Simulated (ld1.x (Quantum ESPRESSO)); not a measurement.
# Sm (Z = 62) PAW: all-electron and pseudo phase curves

samarium (Sm), PAW, made with ld1.x (Quantum ESPRESSO) 7.5 (PBE, scalar-relativistic). Core [Kr] 4d10, reference 4f6 5s2 5p6 5d0 6s2 6p0. Waves: 5s (bound): rcut 2.25, rcutus 2.45 bohr; 6s (bound): rcut 2.25, rcutus 2.45 bohr; 5p (bound): rcut 2.55, rcutus 3.25 bohr; 6p (bound, empty): rcut 2.55, rcutus 3.25 bohr; 5d (bound, empty): rcut 3.50, rcutus 3.80 bohr; 5d channel at 0.35 Ry: rcut 3.50, rcutus 3.80 bohr; 4f (bound): rcut 0.90, rcutus 1.25 bohr; 4f channel at 0.2 Ry: rcut 0.90, rcutus 1.25 bohr. Local part: all-electron potential smoothed inside 1.45 bohr (lloc = -2). Core correction: Bessel-smoothed model core, default radius (core density twice the valence density). Augmentation charge: PSQ, inside the norm-conserving radii.

The phase is arctan(r·u′/u) with u = r·R(r), unwrapped; energies in Ry, scanned from -5 to 5 Ry. A pole is an energy at which the radial function vanishes at the test radius. The pseudo phase is shifted by a multiple of π to meet the all-electron one at the reference energy, and phase errors are pseudo minus all-electron; the curves can meet again beyond the range given. Levels narrower than the energy grid can be missing from the lists of poles.

**Question.** For each channel, where are the poles, and over which energies does the pseudopotential scatter like the atom?

**Answer.**

```
channel  radius (bohr)  reference energy (Ry)  poles, all-electron             poles, pseudo  unbroken range about the reference energy with phases within 0.05 rad  phase error 1 Ry above the reference energy (rad)
      s           4.12                  -0.26    -3.17, 0.51, 4.10   -3.17, 0.51, 3.29, 4.53                                                              below 1.9                                             -0.000
      p           4.12                  -0.09          -1.69, 1.20  -1.69, -1.53, 0.97, 4.54                                                            -1.4 to 0.8                                             -0.052
      d           4.12                  -0.12           0.11, 2.55                0.11, 0.57                                                              below 0.5                                             -2.909
      f           4.12                  -0.18    -0.17, 1.78, 4.64         -0.17, 1.78, 4.64                                                        the whole range                                             -0.001
```

The ghost test of this file was not conclusive. Its overlap operator is not positive definite in a basis up to 400 Ry (lowest eigenvalue p -0.49), so the file is unfit for use: the generalised eigenproblem breaks down once the basis is large enough, and its test numbers describe a broken file.

Phases in the d channel:

```tsv
E (Ry)	all-electron	pseudo
-5.00	1.461	1.460
-4.74	1.458	1.457
-4.48	1.455	1.454
-4.22	1.452	1.450
-3.96	1.448	1.446
-3.70	1.443	1.441
-3.44	1.438	1.436
-3.18	1.433	1.431
-2.92	1.427	1.424
-2.66	1.420	1.417
-2.40	1.411	1.408
-2.14	1.401	1.398
-1.88	1.389	1.385
-1.62	1.374	1.369
-1.36	1.354	1.349
-1.10	1.326	1.319
-0.84	1.281	1.274
-0.58	1.193	1.185
-0.32	0.875	0.866
-0.06	-1.208	-1.210
0.20	-1.648	-1.650
0.46	-1.806	-1.813
0.72	-2.000	-5.029
0.98	-2.519	-5.233
1.24	-3.822	-5.652
1.50	-4.358	-6.522
1.76	-4.531	-7.181
2.02	-4.617	-7.452
2.28	-4.671	-7.581
2.54	-4.712	-7.656
2.80	-4.747	-7.704
3.06	-4.782	-7.738
3.32	-4.823	-7.764
3.58	-4.878	-7.784
3.84	-4.971	-7.800
4.10	-5.193	-7.814
4.36	-6.119	-7.826
4.62	-7.304	-7.836
4.88	-7.584	-7.845
```

Cost: the calculation behind this needed 1.6 s of wall time on one thread (processor not recorded).
